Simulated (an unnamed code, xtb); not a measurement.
One start, two levels: C2H8Ga2 (intended: SMILES [CH3][GaH][CH2][GaH2]), torsions set: C1-Ga2-C3-Ga4 = 120 deg, H5-C1-Ga2-C3 = -120 deg, Ga2-C3-Ga4-H11 = -60 deg.

```xyz
12

C     -0.9898     1.9056     0.7903
Ga     0.4446     0.4928     0.6438
C     -0.0871    -1.3197    -0.0889
Ga     0.8816    -1.7791    -1.6791
H     -0.7354     2.7892     0.1848
H     -1.9728     1.4841     0.5427
H     -1.0229     2.2419     1.8540
H      1.4582     0.4194     1.9575
H     -0.0089    -2.0874     0.6892
H     -1.1785    -1.2300    -0.3266
H      0.7235    -0.7671    -2.9847
H      2.4875    -2.1498    -1.5828
```
Charge 0, spin multiplicity 1.

With GFN2-xTB (xtb 6.7.1) the first stationary point (minimum) lies 12.8 kcal/mol below the start; the intended bonds are there; point group C1.

### Question
What does B3LYP (VWN5)-D3(BJ)/def2-TZVP, restricted as run in the unnamed code give from the same start?

### Answer
The same connectivity: the first stationary point (minimum) lies 20.3 kcal/mol below the start; the intended bonds are there; point group C1.
Distances (Å): C1–Ga2 1.982, C1–H5 1.093, C1–H6 1.090, C1–H7 1.093, Ga2–C3 1.980, Ga2–H8 1.579, C3–Ga4 1.967, C3–H9 1.092, C3–H10 1.093, Ga4–H11 1.575, Ga4–H12 1.574; angles (°): Ga2–C1–H5 109.9, Ga2–C1–H6 112.1, Ga2–C1–H7 110.3, H5–C1–H6 108.6, H5–C1–H7 106.9, H6–C1–H7 108.7, C1–Ga2–C3 120.3, C1–Ga2–H8 120.6, C3–Ga2–H8 119.0, Ga2–C3–Ga4 114.0, Ga2–C3–H9 108.2, Ga2–C3–H10 107.2, Ga4–C3–H9 108.6, Ga4–C3–H10 108.0 (the first ones only).  Bonds are judged by distance (1.2 times the sum of covalent radii, 1.32 for bridging hydrogen, 1.5 where pieces are held stiffly; atoms across a flat four-ring of two O, N, S or halogen bridges, and doubly bridged s-block atoms, are not joined).
